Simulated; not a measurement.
Reactions of C₃H₈OSi (`C1CO[SiH2]C1`).

Program: an electronic-structure code. Geometries: PBE0-D4/def2-TZVP. ΔE: electronic, gas phase. CCSD(T)/CBS adds triple-zeta CCSD(T) − MP2 to the extrapolated MP2 energy (def2 sets, frozen cores). This one scheme is used for every species, atoms too. For atomizations the MP2-based limit and the directly extrapolated one differ by several kJ/mol either way, and by 10 to 25 for some Ge, Se and Sn compounds, so smaller differences from it don't rank the levels. DFT in def2-TZVPP. No spin–orbit coupling; open shells (•) take unrestricted orbitals. Spin–orbit coupling would lower the free atoms: a little for C, O, Si. One conformer a species, not always the lowest.

```csv
reaction,CCSD(T)/CBS(def2) (kJ/mol)
`C1CO[SiH2]C1` → `C=CCO[SiH3]`,108
`C1CO[SiH2]C1` → 3 C• + 8 H• + O• + Si•,5079
`C1CO[SiH2]C1` → `C[SiH2]CC=O`,?
`C1CO[SiH2]C1` → `C1C[SiH2]CO1`,147
`C1CO[SiH2]C1` → `CC(C)O[SiH]`,?
`C1CO[SiH2]C1` → `C[Si]1(C)CO1`,57
```

Question: Fill in the missing values. (Estimate.)

Answer: the program gave: `C1CO[SiH2]C1` → `C[SiH2]CC=O`: +96.8 kJ/mol; `C1CO[SiH2]C1` → `CC(C)O[SiH]`: +126.0 kJ/mol.

Largest T1 diagnostic: 0.014, for `CC(C)O[SiH]`.

Wall-clock times of runs on species here (13 atoms): PBE0-D4/def2-TZVPP single point (6 runs), 2.8 to 5.5 s each; CCSD(T)/def2-TZVPP single point (6 runs), 2.9 to 5.8 min each. They ran on 4 threads of Arm Neoverse N1 or Arm Neoverse V1 (where recorded). Some hosts were shared, so the times are rough. The program was a development build.
